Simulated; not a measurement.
A set of 12 reactions (hydrogenolysis), with CCSD(T)/CBS values in kJ/mol:

```
                                               reaction     ΔE
       `[CH3][Zn][SiH2]Cl` + H₂ → `Cl[SiH2][ZnH]` + CH₄  -33.1
                    `CC1=C(O)C1` + H₂ → `CC1=CC1` + H₂O  -95.9
    `C[O][GeH]([OH])[Cl]` + H₂ → `C[O][GeH2][Cl]` + H₂O   32.8
              `N[SiH](F)OCF` + H₂ → `CO[SiH](N)F` + H–F  -71.6
`C[SiH]1[SiH2]B1[SiH3]` + H₂ → `C[SiH]1B[SiH2]1` + SiH₄    1.3
               `OCC[SiH2]Cl` + H₂ → `C[SiH2]Cl` + CH₃OH  -56.4
   `CO[SiH2]S[SiH2]OC` + H₂ → `CO[SiH2]S[SiH3]` + CH₃OH   74.5
                        `N#CB(F)F` + H₂ → `FBF` + `C#N`    3.7
                      `C#CC(=O)O` + H₂ → `C#CC=O` + H₂O   -3.8
  `C[O][GeH]([SH])[Cl]` + H₂ → `[SH][GeH2][Cl]` + CH₃OH   24.9
  `[CH3][Ga]([NH2])[OH]` + H₂ → `[CH3][GaH][NH2]` + H₂O   42.4
                              `CSBS` + H₂ → `BSC` + H₂S   51.8
```

Calculated with an electronic-structure code (gas phase, PBE0-D4/def2-TZVP geometries, no zero-point term in ΔE). CCSD(T)/CBS is the MP2 limit (def2-TZVPP, def2-QZVPP) plus CCSD(T) − MP2 in def2-TZVPP, frozen cores. This one scheme is used for every species. Functionals use def2-TZVPP. B3LYP here is the variant with VWN-RPA as its local correlation; programs differ in this. For Ga, Ge outer-core shells are correlated without core-valence functions, which leaves a few kJ/mol of doubt a bond. Scalar relativity is left out up to krypton. One conformer a species, not always the lowest.

(1) Give the mean, mean absolute and largest difference (level minus CCSD(T)/CBS, kJ/mol) for: r2SCAN-D4, PBE0-D4, B3LYP-D4, ωB97X-V, r2SCAN, PBE0, B3LYP, MP2/def2-TZVPP, SCS-MP2/def2-TZVPP, CCSD/def2-TZVPP, CCSD(T)/def2-TZVPP, SCS-MP2/def2-QZVPP, HF/CBS(def2), MP2/CBS(def2). (Best estimate.)

The largest T1 diagnostic in the set is 0.016, for `C#CC(=O)O` (customary mark 0.02).

CCSD(T)/CBS is a level of theory with its own doubt, and the functionals carry their triple-zeta basis error, so these figures describe this set and don't rank the functionals.

Answers

(1) The program gave:
| level | mean | mean absolute | largest |
| --- | --- | --- | --- |
| r2SCAN-D4 | 7.4 | 8.1 | 21.3 |
| PBE0-D4 | 1.2 | 6.7 | 15.4 |
| B3LYP-D4 | 2.5 | 5.2 | 14.2 |
| ωB97X-V | 1.9 | 5.4 | 14.0 |
| r2SCAN | 6.0 | 7.2 | 20.6 |
| PBE0 | -3.2 | 8.4 | -16.9 |
| B3LYP | -5.3 | 9.6 | -18.1 |
| MP2/def2-TZVPP | 5.9 | 6.0 | 9.4 |
| SCS-MP2/def2-TZVPP | 1.7 | 3.3 | 6.4 |
| CCSD/def2-TZVPP | -4.0 | 4.3 | -9.5 |
| CCSD(T)/def2-TZVPP | 0.7 | 2.7 | 5.1 |
| SCS-MP2/def2-QZVPP | 1.1 | 1.9 | 5.3 |
| HF/CBS(def2) | -16.3 | 17.1 | -35.1 |
| MP2/CBS(def2) | 5.2 | 6.0 | 10.1 |

Wall times of runs on species here (2 to 17 atoms): PBE0-D4/def2-TZVPP single point (32 runs), 0.05 to 6.5 s each on 2 to 4 threads, plus one NVIDIA H100 GPU for one of the runs; wB97X-V/def2-TZVPP single point (32 runs), 0.15 to 19 s each on 2 to 4 threads, plus one NVIDIA H100 GPU for one of the runs; MP2/def2-QZVPP single point (21 runs), 3.7 to 46 s each on 2 to 4 threads, plus one NVIDIA H100 GPU for 2 of the runs; PBE0-D4/def2-TZVP vibrational analysis (27 runs), 0.15 s to 3.9 min each on 2 to 4 threads. They ran on various AMD EPYC, Arm Neoverse and Intel Xeon processors (where recorded). Some hosts and some GPUs were shared, and the program was a development build.
